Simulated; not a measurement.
Reactions of C₂H₈BFSi, SMILES `CBC[SiH2]F`.

Program: an electronic-structure code. Geometries: PBE0-D4/def2-TZVP. ΔE: electronic, gas phase. CBS: MP2 limit from def2 TZ/QZ plus the TZ coupled-cluster correction, frozen cores. This one scheme is used for every species, atoms too. For atomizations the MP2-based limit and the directly extrapolated one differ by several kJ/mol either way, and by 10 to 25 for some Ge, Se and Sn compounds, so smaller differences from it don't rank the levels. Functionals use def2-TZVPP. B3LYP here is the variant with VWN-RPA as its local correlation; programs differ in this. No spin–orbit coupling; open shells (•) take unrestricted orbitals. Spin–orbit coupling would lower the free atoms: a little for B, C, F, Si. One conformer a species, not always the lowest.

```csv
reaction,B3LYP-D4 (kJ/mol),r2SCAN-D4 (kJ/mol)
`CBC[SiH2]F` → `BC(C)(F)[SiH3]`,295,296
`CBC[SiH2]F` → `BC(F)C[SiH3]`,296,301
`CBC[SiH2]F` → B• + 2 C• + F• + 8 H• + Si•,4896,4911
`CBC[SiH2]F` + `NBN` → `CBNBN` + `C[SiH2]F`,-107,-104
`CBC[SiH2]F` + `O[SiH](F)F` → `F[SiH2]O[SiH](F)F` + `CBC`,-108,-103
`CBC[SiH2]F` + `CNC[SiH3]` → `CBNC[SiH3]` + `CC[SiH2]F`,-144,-141
`CBC[SiH2]F` + H₂O → `CBC[SiH2]O` + H–F,49,48
`CBC[SiH2]F` + H₂S → `CBC[SiH2]S` + H–F,81,78
`CBC[SiH2]F` + H₂ → `BC[SiH2]F` + CH₄,-15,-10
`CBC[SiH2]F` → `BC[SiH](C)F`,2,2
```

Question: Give the CCSD(T)/CBS values in the same order. (An estimate is asked.)

Answer: The calculation gave: 305, 303, 4888, -106, -106, -143, 47, 75, -14, 0 kJ/mol.

Largest T1 diagnostic: 0.014, for B•.

Wall times of runs on species here (2 to 15 atoms): PBE0-D4/def2-TZVPP single point (21 runs), 0.05 to 6.5 s each on 2 to 4 threads; PBE0-D4/def2-TZVP vibrational analysis (19 runs), 0.15 s to 5.4 min each on 2 to 4 threads, plus one NVIDIA H100 GPU for one of the runs. They ran on various AMD EPYC, Arm Neoverse and Intel Xeon processors (where recorded). Some hosts and some GPUs were shared, so the times are rough. The program was a development build.
